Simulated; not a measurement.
Ne3+, configuration [He] 2s2 2p3. All-electron calculation, scalar-relativistic Kohn-Sham, r2SCAN, spin-polarised, spherical densities, finite nucleus; open shells are filled with parallel spins first; meta-GGA in the generalised Kohn-Sham scheme; Fermi nuclear charge, rms radius 3.0055 fm. Program: a radial shooting solver on a logarithmic mesh with Libxc functionals.

Local quantities along the radius. ELF = 1/(1 + alpha^2) is the electron localisation function; alpha = (tau - tau_W)/tau_unif compares the Pauli kinetic energy density with that of the uniform gas (summed over spins); s = |grad rho|/(2 (3 pi^2)^(1/3) rho^(4/3)) is the reduced gradient; r v_xc is r times the local exchange-correlation potential of spin up (hartree bohr, multiplicative part alone); 4 pi r^2 rho is in e/bohr. tau is taken from the large components.

| r (bohr) | ELF | alpha | s | r v_xc | 4 pi r^2 rho |
|---|---|---|---|---|---|
| 0.007483 | 1.000 | 0.004301 | 0.4082 | -0.1026 | 0.3873 |
| 0.009213 | 1.000 | 0.004493 | 0.4104 | -0.1181 | 0.5665 |
| 0.01125 | 1.000 | 0.004738 | 0.4139 | -0.1359 | 0.8105 |
| 0.01374 | 1.000 | 0.005062 | 0.4191 | -0.1570 | 1.149 |
| 0.01679 | 1.000 | 0.005494 | 0.4261 | -0.1818 | 1.612 |
| 0.02067 | 1.000 | 0.006107 | 0.4358 | -0.2120 | 2.258 |
| 0.02525 | 1.000 | 0.006926 | 0.4480 | -0.2455 | 3.072 |
| 0.03083 | 1.000 | 0.008088 | 0.4637 | -0.2837 | 4.096 |
| 0.03766 | 1.000 | 0.009789 | 0.4838 | -0.3263 | 5.328 |
| 0.04637 | 1.000 | 0.01251 | 0.5109 | -0.3749 | 6.787 |
| 0.05664 | 1.000 | 0.01674 | 0.5447 | -0.4249 | 8.254 |
| 0.06917 | 0.999 | 0.02394 | 0.5888 | -0.4765 | 9.605 |
| 0.08449 | 0.999 | 0.03709 | 0.6466 | -0.5285 | 10.60 |
| 0.104 | 0.996 | 0.06470 | 0.7265 | -0.5832 | 10.97 |
| 0.1271 | 0.985 | 0.1234 | 0.8272 | -0.6395 | 10.50 |
| 0.1552 | 0.935 | 0.2627 | 0.9519 | -0.6742 | 9.239 |
| 0.1895 | 0.731 | 0.6063 | 1.078 | -0.5248 | 7.484 |
| 0.2334 | 0.345 | 1.377 | 1.109 | -0.5127 | 5.727 |
| 0.285 | 0.177 | 2.157 | 0.8749 | -0.5808 | 4.714 |
| 0.3482 | 0.224 | 1.861 | 0.4934 | -0.6384 | 4.675 |
| 0.4252 | 0.497 | 1.005 | 0.3298 | -0.8487 | 5.404 |
| 0.5194 | 0.774 | 0.5405 | 0.3858 | -0.9402 | 6.225 |
| 0.6395 | 0.875 | 0.3772 | 0.5363 | -0.9851 | 6.384 |
| 0.781 | 0.897 | 0.3390 | 0.7392 | -1.012 | 5.518 |
| 0.954 | 0.880 | 0.3690 | 1.034 | -0.9771 | 3.911 |
| 1.165 | 0.811 | 0.4821 | 1.510 | -0.8818 | 2.203 |
| 1.435 | 0.618 | 0.7854 | 2.413 | -0.5736 | 0.9121 |
| 1.752 | 0.285 | 1.585 | 4.164 | -0.2110 | 0.2821 |
| 2.14 | 0.055 | 4.164 | 8.068 | -0.08518 | 0.05975 |
| 2.614 | 0.005 | 14.74 | 18.01 | -0.1027 | 0.008085 |

On this mesh the ELF has minima near r = 0.31 bohr, which separate the shells, and maxima near 0.78 (0.90).

Self-consistent cycle (total energy in hartree, residual of the potential): 1: -123.975496, 3e+00; 2: -124.252209, 2e+00; 3: -124.444383, 1e-01; 4: -124.444641, 5e-02; 5: -124.444758, 2e-03; 6: -124.444757, 8e-04; 7: -124.444757, 8e-05; 8: -124.444757, 9e-05; 9: -124.444757, 5e-05; 10: -124.444757, 4e-06; 11: -124.444757, 5e-06; 12: -124.444757, 3e-06; 13: -124.444757, 1e-06; 14: -124.444757, 2e-06; 15: -124.444757, 1e-07.

The run behind this took 0.13 s (wall time) on one thread (processor not recorded).
